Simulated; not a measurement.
Start from `C=C([SiH3])CC(N)=[Se]` and change one atom or group to get `CC(N)=[Se]`.

PBE0-D4/def2-TZVP geometries, multiplicity 1. Each molecule was computed in one conformer, which needn't be the lowest.

Scalar relativity is left out up to krypton. Spin–orbit coupling is left out; it splits and shifts lone-pair levels of the heavy atoms by tenths of an eV.

```tsv
property	`C=C([SiH3])CC(N)=[Se]`
zero-point energy (PBE0-D4/def2-TZVP) / kJ/mol	316.2
HOMO energy (ωB97M-V/def2-TZVPP) / eV	-7.91
HOMO–LUMO gap (PBE0/def2-TZVPP) / eV	4.51
size of the dipole moment (PBE/def2-TZVPP) / D	4.49
ideal-gas entropy at 298 K and 1 bar (rigid rotor, harmonic PBE0-D4/def2-TZVP) / J/(mol·K)	413
size of the dipole moment (B3LYP/def2-TZVPP) / D	4.66
```

Problem. What does the change do to each property? (Estimate.)

Solution. The calculation gave: 
```
                                                                                  property  `CC(N)=[Se]`   shift
                                            zero-point energy (PBE0-D4/def2-TZVP) / kJ/mol         186.9  -129.3
                                                     HOMO energy (ωB97M-V/def2-TZVPP) / eV         -7.86    0.05
                                                      HOMO–LUMO gap (PBE0/def2-TZVPP) / eV          4.63    0.12
                                            size of the dipole moment (PBE/def2-TZVPP) / D          4.65    0.16
ideal-gas entropy at 298 K and 1 bar (rigid rotor, harmonic PBE0-D4/def2-TZVP) / J/(mol·K)           322     -91
                                          size of the dipole moment (B3LYP/def2-TZVPP) / D          4.75    0.09
```

With PBE0 the HOMO rises by 0.05 eV and the LUMO rises by 0.17 eV, so the gap widens by about 0.12 eV. PBE moves the HOMO by 0.07 eV and ωB97M-V by 0.05 eV. The zero-point energy changes by -129.3 kJ/mol with -21 modes. Dipoles are sizes alone; their direction can turn. Modes under 60 cm⁻¹, often nearly free rotors, make the harmonic entropy too high.

Positive LUMOs are unbound, so they and the gaps depend on the basis.

B3LYP here is the variant with VWN-RPA as its local correlation; programs differ in this.

Wall times of runs on species here (9 to 16 atoms): PBE0-D4/def2-TZVPP single point (2 runs), 3.3 to 5.5 s each on 2 to 4 threads, plus one NVIDIA H100 GPU for one of the runs; B97M-V/def2-TZVPP single point (2 runs), 8.5 to 9 s each on 2 to 4 threads, plus one NVIDIA H100 GPU for one of the runs; PBE0-D4/def2-TZVP relaxation (2 runs), 33 to 63 s each on 2 to 4 threads, plus one NVIDIA H100 GPU for one of the runs; PBE0-D4/def2-TZVP vibrational analysis (2 runs), 1.8 to 4.7 min each on 2 to 4 threads, plus one NVIDIA H100 GPU for one of the runs. They ran on AMD EPYC 7R13 or Arm Neoverse V1. The hosts and some GPUs were shared, so the times are rough. The program was a development build.
